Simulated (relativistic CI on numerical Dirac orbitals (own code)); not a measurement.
## One change at a time: Fl XCVIII

Base calculation: Dirac-Coulomb-Breit CI, orbitals from a KLI potential per configuration, model QED, unscaled Slater integrals.

CI space (outside the closed core [Ne]): 3s2 3p5, 3s2 3p4 3d, 3s 3p6, 3s 3p5 3d, 3s 3p4 3d2, 3p6 3d, 3s2 3p4 4s, 3s2 3p3 3d 4p, 3s2 3p4 4p, 3s 3p4 3d 4s, 3s2 3p4 4d, 3p6 4s, 3s2 3p4 4f, 3s2 3p3 3d 4s, 3s2 3p2 3d2 4s, 3s 3p3 3d2 4s, 3s2 3p2 3d 4s2, 3s2 3p2 3d 4s 4p, 3s2 3p2 3d 4s 4d. Double excitations out of closed p, d and f shells are left out; levels of such configurations are missing from the list, as are those of other unlisted configurations, and high levels can miss mixing partners.

Variants: (1) Breit term removed. Shifts of the energy above 3s2 3p5 2P°_3/2, in eV, for the lowest level and the first level of each name with at least 55 % of one term (blank where a level changes its place among those of its configuration and J or its character, or is not in the variant):

| Level | Base | Δ(1) |
| --- | --- | --- |
| 3s2 3p5 2P°_3/2 | 0.00 | 0.00 |
| 3s2 3p4 3d 4F_9/2 | 992.06 | +18.06 |
| 3s2 3p4 3d 2P_1/2 | 1011.46 | +14.28 |
| 3s2 3p4 3d 2D_5/2 | 1045.60 | +13.07 |
| 3s2 3p5 2P°_1/2 | 3268.82 | +31.34 |
| 3s 3p6 2S_1/2 | 3633.09 | +17.33 |
| 3s2 3p4 3d 4D_1/2 | 3663.17 | +33.45 |
| 3s2 3p4 3d 2G_7/2 | 3684.41 | +41.92 |
| 3s 3p5 3d 4P°_1/2 | 4053.76 | +11.10 |
| 3s 3p5 3d 2P°_1/2 | 4140.37 | +12.00 |
| 3s 3p5 3d 2F°_5/2 | 4140.85 | +14.37 |
| 3s 3p5 3d 2D°_3/2 | 4148.69 | +12.71 |
| 3s2 3p4 3d 2G_9/2 | 4263.53 | +51.67 |
| 3s 3p4 3d2 4F_3/2 | 4535.23 | +14.47 |

At this charge energies of transitions that change n are usually good to better than 1 %, and those within a shell (Δn = 0) to a few per cent.

Ionisation energy from the two ground configurations alone: base 16357 eV; Breit term removed 16383.8 eV.

LS names give the leading component of a level, which can be under half, so a name can repeat, a term be missing and a line seem to break the LS rules.

Of two timed runs behind this, the shorter took 1.6 s of wall time and the longer 2.3 s, on one thread of Arm Neoverse N1. The hosts were shared with other jobs, which can slow a run.
